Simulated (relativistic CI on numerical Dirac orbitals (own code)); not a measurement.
**Line list: Electric-dipole lines, Mc XLVII**

Method of calculation: Dirac-Coulomb-Breit CI, KLI orbitals optimised for each configuration, model QED, unscaled Slater integrals (own radial code, finite nucleus).

CI space (outside the closed core [Kr] 4d10 4f14): 5s2 5p6 5d, 5s2 5p6 5f, 5s2 5p5 5d2, 5s2 5p6 5g, 5s2 5p5 5d 5f, 5s2 5p6 6s, 5s 5p6 5d2, 5s2 5p5 5d 5g, 5s2 5p6 6p, 5s 5p6 5d 5f, 5s2 5p6 6d, 5s2 5p5 5d 6s, 5p6 5d3, 5p5 5d4, 5p5 5d3 5f. Double excitations out of closed p, d and f shells are left out; levels of such configurations are missing from the list, as are those of other unlisted configurations, and high levels can miss mixing partners. These lack a partner that the ground configuration has and come out too high: 5s2 5p5 5d 5g, 5s2 5p5 5d 6s.

```tsv
λ vac (Å)	Lower	Upper	A (s⁻¹)	E lower (10³ cm⁻¹)	E upper (10³ cm⁻¹)
22.049	5s2 5p6 5d 2D_5/2 [2]	5s2 5p5 5d 6s 2D°_5/2 [141]	5.66e+12	397.5	4932.8
22.174	5s2 5p6 5d 2D_3/2 [1]	5s2 5p5 5d 6s 2D°_3/2 [129]	7.33e+12	0.0	4509.8
22.187	5s2 5p6 5d 2D_3/2 [1]	5s2 5p5 5d 6s 2F°_5/2 [128]	6.01e+12	0.0	4507.2
22.308	5s2 5p6 5d 2D_5/2 [2]	5s2 5p5 5d 6s 2F°_7/2 [138]	5.43e+12	397.5	4880.2
24.425	5s2 5p6 5d 2D_3/2 [1]	5s2 5p5 5d2 2D°_3/2 [82]	1.77e+13	0.0	4094.1
24.529	5s2 5p6 5d 2D_5/2 [2]	5s2 5p5 5d2 2P°_3/2 [124]	1.16e+13	397.5	4474.4
24.591	5s2 5p6 5d 2D_5/2 [2]	5s2 5p5 5d2 2F°_7/2 [122]	1.04e+13	397.5	4464.1
24.676	5s2 5p6 5d 2D_5/2 [2]	5s2 5p5 5d2 2D°_5/2 [121]	1.17e+13	397.5	4450.0
27.811	5s2 5p5 5d2 2H°_11/2 [13]	5s 5p6 5d2 2G_9/2 [150]	5.77e+12	1833.6	5429.3
27.871	5s2 5p5 5d2 2G°_7/2 [6]	5s 5p6 5d2 4F_5/2 [143]	6.73e+12	1439.9	5027.9
27.945	5s2 5p5 5d2 4G°_9/2 [9]	5s 5p6 5d2 4F_7/2 [147]	5.91e+12	1800.4	5378.8
43.434	5s2 5p6 5d 2D_3/2 [1]	5s2 5p6 5f 2F°_5/2 [29]	4.67e+12	0.0	2302.3
43.600	5s2 5p5 5d2 4F°_5/2 [5]	5s2 5p5 5d 5f 4G_7/2 [48]	1.43e+12	1431.1	3724.7
43.665	5s2 5p5 5d2 4D°_3/2 [3]	5s2 5p5 5d 5f 4F_5/2 [45]	2.20e+12	1401.5	3691.7
43.778	5s2 5p5 5d2 2G°_7/2 [6]	5s2 5p5 5d 5f 2H_9/2 [47]	3.16e+12	1439.9	3724.2
44.140	5s2 5p5 5d2 4D°_1/2 [4]	5s2 5p5 5d 5f 4F_3/2 [44]	2.52e+12	1416.7	3682.2
44.187	5s2 5p5 5d2 2G°_9/2 [19]	5s2 5p5 5d 5f 2H_11/2 [93]	2.85e+12	1893.4	4156.5
44.242	5s2 5p5 5d2 2H°_11/2 [13]	5s2 5p5 5d 5f 2I_13/2 [81]	3.07e+12	1833.6	4093.9
44.372	5s2 5p5 5d2 4G°_9/2 [9]	5s2 5p5 5d 5f 2H_11/2 [72]	1.97e+12	1800.4	4054.1
44.536	5s2 5p5 5d2 2G°_7/2 [14]	5s2 5p5 5d 5f 2H_9/2 [79]	1.96e+12	1839.0	4084.3
48.748	5s2 5p6 5f 2F°_5/2 [29]	5s2 5p5 5d 5f 2G_7/2 [115]	5.24e+12	2302.3	4353.7
48.853	5s2 5p6 5d 2D_5/2 [2]	5s2 5p5 5d2 2D°_5/2 [33]	3.67e+12	397.5	2444.5
49.026	5s2 5p5 5d2 4F°_9/2 [26]	5s2 5p5 5d 5f 2H_11/2 [105]	2.73e+12	2231.7	4271.5
49.058	5s2 5p6 5d 2D_5/2 [2]	5s2 5p6 5f 2F°_7/2 [32]	3.01e+12	397.5	2435.9
49.144	5s2 5p5 5d2 4G°_11/2 [23]	5s2 5p5 5d 5f 4H_13/2 [100]	2.88e+12	2195.5	4230.3
49.451	5s2 5p6 5d 2D_5/2 [2]	5s2 5p5 5d2 2P°_3/2 [31]	2.63e+12	397.5	2419.7
49.994	5s2 5p6 5d 2D_3/2 [1]	5s2 5p5 5d2 2D°_3/2 [21]	2.60e+12	0.0	2000.3
50.640	5s2 5p6 5f 2F°_7/2 [32]	5s2 5p5 5d 5f 2G_9/2 [119]	4.89e+12	2435.9	4410.7
51.084	5s2 5p6 5d 2D_3/2 [1]	5s2 5p5 5d2 2F°_5/2 [20]	1.06e+12	0.0	1957.5
51.220	5s2 5p5 5d2 4G°_9/2 [9]	5s2 5p5 5d 5f 2H_11/2 [50]	1.00e+12	1800.4	3752.7
```

Terms are leading LS components. Brackets give the number of a level in order of energy, since labels repeat. The list gives strong lines, with weight on those to low levels, without lines whose two gauges differ by over a factor of 2.5, among the lowest 200 of 1745 levels, so that lines to higher ones, which can be the strongest, are missing. Levels whose partners in the same complex of configurations lie outside the list can be far off, and so can their lines. Rates are taken at the computed energies, electric ones in the length gauge.

At this charge energies of transitions that change n are usually good to better than 1 %, and those within a shell (Δn = 0) to a few per cent.

LS names give the leading component of a level, which can be under half, so a name can repeat, a term be missing and a line seem to break the LS rules.

The calculation behind this took 1.9 s (wall time) on one thread of Intel Xeon Platinum 8488C (Sapphire Rapids). The host was shared with other jobs, which can slow a run.
